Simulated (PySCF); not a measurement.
Members of one series of related molecules.

All values: PBE0/pcSseg-1 (PySCF) at GFN2-xTB geometries, gas phase, one conformer each.

(1) Rank by dipole moment, highest first.
A. `[CH3:1][CH2:2][S:3][CH2:4][CH2:5][CH2:6][F:7]` with C1–C2–S3–C4 -63°, C2–S3–C4–C5 -69°, S3–C4–C5–C6 -175°, C4–C5–C6–F7 -66°
B. `[CH3:1][CH2:2][S:3][CH2:4][CH2:5][CH:6]1[CH2:7][CH2:8][CH2:9]1` with C1–C2–S3–C4 -66°, C2–S3–C4–C5 -64°, S3–C4–C5–C6 -59°, C4–C5–C6–C7 -176°, C5–C6–C7–C8 131°, C6–C7–C8–C9 -10°, C7–C8–C9–C6 10°, C5–C6–C9–C8 -130°
C. `[CH2:1]=[C:2]([CH3:3])[CH2:4][CH2:5][S:6][CH2:7][CH3:8]` with C1–C2–C4–C5 106°, C2–C4–C5–S6 -172°, C4–C5–S6–C7 -64°, C5–S6–C7–C8 -62°
D. `[CH3:1][CH2:2][S:3][CH2:4][CH2:5][S:6][C:7]([F:8])([F:9])[F:10]` with C1–C2–S3–C4 71°, C2–S3–C4–C5 91°, S3–C4–C5–S6 -74°, C4–C5–S6–C7 -77°

Results:

(1) C (1.93 D), B (1.68 D), A (1.24 D), D (0.70 D).

All values together:

```json
{"SMILES": "CCSCCC1CCC1", "formula": "C8H16S", "μ (D)": "1.68", "HOMO (eV)": "-6.22", "LUMO (eV)": "1.19", "lowest IAO charge (e)": "-0.420 (C)", "highest IAO charge (e)": "+0.159 (H)", "lowest Hirshfeld charge (e)": "-0.123 (C)", "highest Hirshfeld charge (e)": "+0.047 (H)"}
{"SMILES": "CCSCCCF", "formula": "C5H11FS", "μ (D)": "1.24", "HOMO (eV)": "-6.33", "LUMO (eV)": "1.17", "lowest IAO charge (e)": "-0.421 (C)", "highest IAO charge (e)": "+0.160 (H)", "lowest Hirshfeld charge (e)": "-0.124 (F)", "highest Hirshfeld charge (e)": "+0.048 (H)"}
{"SMILES": "CCSCCSC(F)(F)F", "formula": "C5H9F3S2", "μ (D)": "0.70", "HOMO (eV)": "-6.55", "LUMO (eV)": "0.13", "lowest IAO charge (e)": "-0.420 (C)", "highest IAO charge (e)": "+0.699 (C)", "lowest Hirshfeld charge (e)": "-0.124 (C)", "highest Hirshfeld charge (e)": "+0.244 (C)"}
{"SMILES": "C=C(C)CCSCC", "formula": "C7H14S", "μ (D)": "1.93", "HOMO (eV)": "-6.24", "LUMO (eV)": "0.37", "lowest IAO charge (e)": "-0.425 (C)", "highest IAO charge (e)": "+0.162 (H)", "lowest Hirshfeld charge (e)": "-0.122 (C)", "highest Hirshfeld charge (e)": "+0.047 (H)"}
```

Conformers: `[CH3:1][CH2:2][S:3][CH2:4][CH2:5][CH:6]1[CH2:7][CH2:8][CH2:9]1` with C1–C2–S3–C4 -66°, C2–S3–C4–C5 -64°, S3–C4–C5–C6 -59°, C4–C5–C6–C7 -176°, C5–C6–C7–C8 131°, C6–C7–C8–C9 -10°, C7–C8–C9–C6 10°, C5–C6–C9–C8 -130°; `[CH3:1][CH2:2][S:3][CH2:4][CH2:5][CH2:6][F:7]` with C1–C2–S3–C4 -63°, C2–S3–C4–C5 -69°, S3–C4–C5–C6 -175°, C4–C5–C6–F7 -66°; `[CH3:1][CH2:2][S:3][CH2:4][CH2:5][S:6][C:7]([F:8])([F:9])[F:10]` with C1–C2–S3–C4 71°, C2–S3–C4–C5 91°, S3–C4–C5–S6 -74°, C4–C5–S6–C7 -77°; `[CH2:1]=[C:2]([CH3:3])[CH2:4][CH2:5][S:6][CH2:7][CH3:8]` with C1–C2–C4–C5 106°, C2–C4–C5–S6 -172°, C4–C5–S6–C7 -64°, C5–S6–C7–C8 -62°.

Timing: 4 timed runs behind this (PBE0/pcSseg-1 NMR shielding; inputs of 18 to 25 atoms) needed 21 to 88 s of wall time each, on one thread of Arm Neoverse V1 or Intel Xeon 6975P-C (where recorded). Some hosts were shared with other jobs, which can slow a run.
